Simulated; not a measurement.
Reaction (substitution at a C–C bond): `C/C(S)=C/N` + `O[SiH](F)O[SiH2]F` → `CO[SiH](F)O[SiH2]F` + `N/C=C\S`

Computed with an electronic-structure code on PBE0-D4/def2-TZVP structures; ΔE is electronic, products minus reactants. CCSD(T)/CBS adds triple-zeta CCSD(T) − MP2 to the extrapolated MP2 energy (def2 sets, frozen cores). Double bonds are as drawn, so ΔE can hold a change between cis and trans. DFT in def2-TZVPP. B3LYP here is the variant with VWN-RPA as its local correlation; programs differ in this. One conformer a species, not always the lowest.

CCSD(T)/CBS gives +65.5 kJ/mol.

Q: Another level gave +62.0 kJ/mol. Which?
A. r2SCAN/def2-TZVPP
B. MP2/def2-TZVPP
C. B3LYP/def2-TZVPP
D. HF/def2-TZVPP

A: A. r2SCAN 62.0, B3LYP 55.6, MP2/def2-TZVPP 72.3, HF/def2-TZVPP 48.4 kJ/mol.

Largest T1 diagnostic among the species: 0.012.

In def2-TZVPP, CCSD(T) changes the Hartree–Fock value by +15.6 kJ/mol (the triples alone add +1.9 kJ/mol) and MP2 changes it by +23.9 kJ/mol.

CCSD(T)/CBS has its own doubt, a few kJ/mol and more with outer-core shells, so smaller differences from it don't rank the levels.

Wall-clock times of runs on species here: CCSD(T)/def2-TZVPP single point (4 runs), 16 s to 3.3 min each. They ran on 2 to 4 threads of various AMD EPYC and Arm Neoverse processors, plus one NVIDIA H100 GPU for one of the runs. Shared hosts and GPUs; development build.
